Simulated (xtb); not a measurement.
F$_{2}$Zn, charge +3, doublet, geometry from GFN2-xTB of the parent state (such geometries of metal compounds can be far from the true shape) (a state made from the parent by changing its charge; the spin is typed, not shown lowest). The geometry is bent, while real ZnF$_{2}$ is linear, and it was not relaxed for the +3 charge. The run smears electrons over near-degenerate levels (occupations 1.77, 1.12 and 0.15), so the state is not a pure doublet. So highly charged a bare ion is far outside the usual domain of GFN2-xTB: the results show what the run prints, not a reliable picture of the ion.

Input for xtb:
```
$ xtb mol.xyz --gfn 2 --chrg 3 --uhf 1 --json

# file mol.xyz
3

Zn     0.12354814     0.24440345     0.24927362
F     -0.42372069     0.69631363    -1.38959384
F      0.01189356    -1.51099178     0.55868176
```

Q: What does this run give for the total energy, partial charges in atom order?

A: 
```json
{
  "total_energy": "-6.8097 Eh",
  "partial_charges_in_atom_order": "Zn1 0.94, F2 1.03, F3 1.03"
}
```
